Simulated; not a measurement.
Values are calculated unless marked as measured or tabulated.
Problem. Spin polarisation of the 5d1 shell in neutral lanthanum. Start: [Xe] 5d(up 0.5, down 0.5) 6s2; electrons of 5d are moved from spin down to spin up, other shells keep equal spins. Level of theory: scalar-relativistic Kohn-Sham, BLYP, spin-polarised, spherical densities, finite nucleus; Fermi nuclear charge, rms radius of each element as measured or else 0.836 A^(1/3) + 0.57 fm (a radial shooting solver on a logarithmic mesh with Libxc functionals). Estimate the energy gained and the exchange splitting at a moment of 1 Bohr magnetons.

Solution. At moment 1 the spin-polarisation energy is -0.098 eV and the 5d exchange splitting 0.389 eV, that is 0.389 eV per Bohr magneton; E = -I m^2/4 would give I = 0.391 eV.

Timing: two timed runs behind this took 0.28 s of wall time each, on one thread (processor not recorded).
